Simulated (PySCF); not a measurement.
(E)-3-methyl-2-hexene, C₇H₁₄.
Atom-mapped SMILES: `[CH3:1]/[CH:2]=[C:3](\[CH3:4])[CH2:5][CH2:6][CH3:7]` (hydrogens: H8, H9, H10 on C1; H11 on C2; H12, H13, H14 on C4; H15, H16 on C5; H17, H18 on C6; H19, H20, H21 on C7)

Method: PBE0-D3(BJ)/def2-SVP geometry optimisation, gas phase in PySCF 2.14.0; density fitting, grid level 2; the optimiser is geomeTRIC in internal coordinates, started from a GFN2-xTB structure.

Step 0: E = -7473.2662 eV
```
atom  x, y, z in Å  |  force x, y, z in eV/Å
C1     -2.3473   -1.4182    0.3167    0.459   0.157  -0.259
C2     -1.1307   -0.9931   -0.4464   -0.578  -0.409   0.248
C3     -0.5752    0.2105   -0.3617    0.367   0.648  -0.236
C4     -1.1338    1.2760    0.5375    0.144  -0.413  -0.294
C5      0.6560    0.5736   -1.1435    0.058   0.001   0.560
C6      1.8735    0.8080   -0.2407   -0.210  -0.662  -0.134
C7      2.2915   -0.4592    0.4934   -0.073   0.642  -0.204
H8     -2.2165   -1.2440    1.3844   -0.061   0.017   0.449
H9     -3.2216   -0.8493   -0.0034   -0.419   0.167  -0.059
H10    -2.5527   -2.4737    0.1611   -0.158  -0.398   0.004
H11    -0.6998   -1.7315   -1.1081    0.318  -0.277  -0.368
H12    -0.7306    2.2524    0.2813    0.116   0.424  -0.031
H13    -2.2188    1.3165    0.4584   -0.423   0.084   0.046
H14    -0.8876    1.0660    1.5791    0.065   0.021   0.453
H15     0.8897   -0.2228   -1.8530    0.050  -0.217  -0.290
H16     0.4611    1.4869   -1.7135   -0.070   0.260  -0.253
H17     2.7044    1.1611   -0.8561    0.250   0.226  -0.140
H18     1.6439    1.5890    0.4865   -0.007   0.365   0.202
H19     2.5661   -1.2377   -0.2153    0.117  -0.387  -0.253
H20     3.1465   -0.2634    1.1372    0.350  -0.014   0.284
H21     1.4729   -0.8302    1.1057   -0.294  -0.236   0.273
```

**Question.** Estimate the geometry and energy of step 1. (The exact step hangs on the optimiser's Hessian estimate; all steps are aligned on step 0, rigid shifts and turns removed.)

**Answer.** E = -7473.3302 eV, largest force 0.159 eV/Å
```
atom  x, y, z in Å  |  force x, y, z in eV/Å
C1     -2.3799   -1.4244    0.2935   -0.086  -0.020   0.064
C2     -1.1634   -0.9936   -0.4629    0.094  -0.018  -0.127
C3     -0.5862    0.2150   -0.3695   -0.001  -0.053   0.056
C4     -1.1318    1.2720    0.5499   -0.029   0.060   0.030
C5      0.6591    0.5601   -1.1363   -0.003   0.011  -0.113
C6      1.8851    0.7975   -0.2501    0.030   0.122   0.020
C7      2.3302   -0.4389    0.5090    0.003  -0.095   0.019
H8     -2.2696   -1.2581    1.3793   -0.016  -0.011  -0.033
H9     -3.2797   -0.8634   -0.0198    0.023  -0.023   0.009
H10    -2.5941   -2.4926    0.1433    0.004   0.034   0.003
H11    -0.7124   -1.7218   -1.1496   -0.018   0.032   0.040
H12    -0.7546    2.2724    0.2860   -0.020  -0.023   0.010
H13    -2.2324    1.3085    0.5205    0.027  -0.001   0.014
H14    -0.8477    1.0844    1.6013    0.007   0.011  -0.029
H15     0.8833   -0.2453   -1.8578   -0.017   0.029   0.025
H16     0.4695    1.4737   -1.7319    0.023  -0.039   0.023
H17     2.7131    1.1657   -0.8819   -0.042  -0.013   0.025
H18     1.6692    1.6146    0.4635    0.019  -0.036  -0.047
H19     2.6076   -1.2501   -0.1859   -0.009   0.022   0.036
H20     3.2034   -0.2330    1.1476   -0.017   0.003  -0.014
H21     1.5225   -0.8257    1.1516    0.027   0.008  -0.012
```

The energy changes by -0.0639 eV. The first-order estimate −F·Δx gives -0.1332 eV and the mean of the old and new forces, exact on a quadratic surface, -0.0637 eV. The step makes an angle of 74° with the force vector and moves no atom by more than 0.068 Å.

The cost below is that of the whole optimisation. Time: 3.0 min wall; peak memory 0.78 GiB. Hardware: an Intel Xeon Platinum 8488C with one thread, shared host with 96 logical CPUs at a one-minute load of 34.
